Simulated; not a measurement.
Reactions of FH$_{2}$NSi (`N[Si]F`).

Gas-phase electronic energies from the program, PBE0-D4/def2-TZVP geometries. CCSD(T)/CBS is the MP2 limit (def2-TZVPP, def2-QZVPP) plus CCSD(T) − MP2 in def2-TZVPP, frozen cores. Small cases extrapolate CCSD(T) itself. DFT in def2-TZVPP. For Br outer-core shells are correlated without core-valence functions, which leaves a few kJ/mol of doubt a bond. Scalar relativity is left out up to krypton. One conformer a species, not always the lowest.

| reaction | CCSD(T)/CBS(def2) (eV) |
| --- | --- |
| `N[Si]F` + H₂O → `O[Si]F` + NH₃ | -0.39 |
| `N[Si]F` + HBr → `F[Si]Br` + NH₃ | -0.20 |
| `N[Si]F` + `CNC` → `CN(C)[Si]N` + H–F | 0.75 |
| `N[Si]F` + `[SiH3]N[SiH3]` → `F[Si]N([SiH3])[SiH3]` + NH₃ | ? |
| `N[Si]F` + H₂ → `F[SiH]` + NH₃ | 1.27 |
| `N[Si]F` + HBr → `N[Si]Br` + H–F | ? |

Problem. Fill in the missing values. (An estimate is asked.)

Solution. The program gave: `N[Si]F` + `[SiH3]N[SiH3]` → `F[Si]N([SiH3])[SiH3]` + NH₃: -0.06 eV; `N[Si]F` + HBr → `N[Si]Br` + H–F: +0.34 eV.

Largest T1 diagnostic: 0.015, for `F[SiH]`.

Extrapolated directly: `N[Si]F` + H₂O → `O[Si]F` + NH₃; `N[Si]F` + H₂ → `F[SiH]` + NH₃.

Wall times of runs on species here (2 to 13 atoms): PBE0-D4/def2-TZVPP single point (14 runs), 0.05 to 4.3 s each; MP2/def2-QZVPP single point (4 runs), 6 to 35 s each. They ran on 2 to 4 threads of various AMD EPYC and Arm Neoverse processors (where recorded). Some hosts were shared, and the program was a development build.
